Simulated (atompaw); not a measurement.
chlorine: PAW (atompaw) pseudisation with PBE, non-relativistic reference atom.

```
Element                 : Cl (Z = 17)
Generator               : atompaw 4.2.0.5
Type                    : PAW
Functional              : PBE
Relativity              : non-relativistic
Frozen core             : [Ne]
Valence charge          : 7
Reference configuration : 3s2 3p4.5 (charge +0.5)
Partial waves           : 3s (bound): rc 1.25 bohr; 3s channel at -0.8 Ry: rc 1.25 bohr; 3p (bound): rc 1.15 bohr; 3p channel at -0.55 Ry: rc 1.25 bohr; 3d channel at 0.4 Ry: rc 1.20 bohr; 3d channel at 1.2 Ry: rc 1.25 bohr
Local potential         : troulliermartins scheme with l = 3 at 0 Ry, radius 1.00 bohr
Core correction         : smooth core density matched at 1.05 bohr
Augmentation charge     : sinc compensation charge, radius 1.05 bohr; PAW radius 1.25 bohr; waves and projectors: custom polynom vanderbiltortho
```

All-electron outer shells of the reference configuration (PBE, non-relativistic, ld1.x):

```tsv
shell	level (eV)	outermost node (bohr)	outermost maximum (bohr)
3s	-26.02	0.56	1.27
3p	-13.82	0.53	1.41
```

Results:

```
Cutoffs needed                                           : 35 Ry and 70 Ry (the cutoffs (Ry, on a coarse ladder) from which the occupation-weighted sum of valence levels, in a spherical-Bessel basis at the reference potential, stays within 10 and 1 mRy of its value at 400 Ry)
Ghost test                                               : ghost state, extra bound levels that the all-electron valence spectrum of the same l lacks: s at -269.5 eV; a true bound ghost makes a file unfit for plane-wave use (spherical-Bessel basis up to 400 Ry, 20 bohr box)
Lowest eigenvalue of the overlap operator                : 0.04 (p channel)
Overlap eigenvalues printed by atompaw (projector basis) : 0.334, 1.38, 4.53, 1.19e+03, 1.09e+04, 2.59e+06
Share of each valence orbital outside the PAW sphere     : 3s 65 %, 3p 75 %
```

Generation and tests took about 0.7 s on one core of a shared server CPU.
